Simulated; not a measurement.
`CC(C)[NH][GaH][F]` + HBr → `[F][GaH][Br]` + `CC(C)N`  (ligand exchange at a Ga–N bond)

Gas-phase electronic energies from the program, PBE0-D4/def2-TZVP geometries. CBS: MP2 limit from def2 TZ/QZ plus the TZ coupled-cluster correction, frozen cores. DFT in def2-TZVPP. For Br, Ga outer-core shells are correlated without core-valence functions, which leaves a few kJ/mol of doubt a bond. Scalar relativity is left out up to krypton. Each species was taken in one conformer, which may not be the lowest.

`CC(C)[NH][GaH][F]`:

```xyz
15

C     1.606    0.777   -0.316
C     0.102    0.571   -0.435
C    -0.215   -0.649   -1.276
N    -0.512    0.463    0.873
Ga   -1.504   -0.848    1.614
F    -1.911   -0.414    3.275
H     2.061    0.927   -1.299
H     2.071   -0.092    0.155
H     1.832    1.655    0.295
H    -0.316    1.447   -0.954
H     0.194   -1.555   -0.815
H    -1.293   -0.783   -1.398
H     0.225   -0.555   -2.271
H    -0.304    1.246    1.476
H    -2.036   -2.191    1.076
```

HBr:

Z-matrix (Å, degrees):
```
Br
H 1 1.420
```

`[F][GaH][Br]`:

```xyz
4

F     0.600   -1.633    0.010
Ga    0.105    0.033   -0.149
Br   -1.380    0.695    1.428
H     0.674    0.904   -1.289
```

`CC(C)N`:

Z-matrix (Å, degrees):
```
C
C 1 1.517
H 1 1.094 2 111.2
H 1 1.093 2 110.1 3 119.6
H 1 1.092 2 111.0 3 -119.9
C 2 1.517 1 111.4 3 179.9
N 2 1.458 1 108.8 3 -60.1
H 2 1.104 1 107.8 3 61.7
H 6 1.094 2 111.2 1 -179.8
H 6 1.092 2 111.0 1 -59.9
H 6 1.093 2 110.1 1 60.5
H 7 1.013 2 110.6 1 60.0
H 7 1.013 2 110.6 1 178.4
```

| species | ωB97M-V energy (Eh) |
| --- | --- |
| `CC(C)[NH][GaH][F]` | -2199.13959 |
| HBr | -2574.60884 |
| `[F][GaH][Br]` | -4599.32166 |
| `CC(C)N` | -174.45849 |

Work out ΔE.

ΔE = (-4599.32166) + (-174.45849) − (-2199.13959) − (-2574.60884) = -0.03172 Eh = -83.3 kJ/mol. CCSD(T)/CBS gives -75.3 kJ/mol.

Largest T1 diagnostic among the species: 0.013.

The D4 term adds +8.7 kJ/mol with B3LYP and +5.0 kJ/mol with PBE0; it sums over pairs of atoms, weighted by their polarisabilities, and B3LYP, whose exchange is more repulsive, gets the larger term. From PBE to PBE0 (25 % exact exchange), in def2-TZVPP and without D4, ΔE moves by −5.0 kJ/mol. In def2-TZVPP, CCSD(T) changes the Hartree–Fock value by +31.4 kJ/mol (the triples alone add +3.3 kJ/mol) and MP2 changes it by +31.4 kJ/mol.

B3LYP here is the variant with VWN-RPA as its local correlation; programs differ in this.

Wall times of runs on species here (2 to 15 atoms): PBE0-D4/def2-TZVPP single point (4 runs), 0.5 to 12 s each on 2 to 4 threads, plus one NVIDIA H100 GPU for one of the runs; wB97M-V/def2-TZVPP single point (4 runs), 1.5 to 16 s each on 2 to 4 threads, plus one NVIDIA H100 GPU for one of the runs; PBE0-D4/def2-TZVP relaxation (4 runs), 2.5 to 41 s each on 2 to 4 threads, plus one NVIDIA H100 GPU for one of the runs; PBE0-D4/def2-TZVP vibrational analysis (3 runs), 3.5 s to 1.7 min each on 2 to 4 threads. They ran on AMD EPYC 7R13 or Arm Neoverse V2 (where recorded). Some hosts and some GPUs were shared, and the program was a development build.
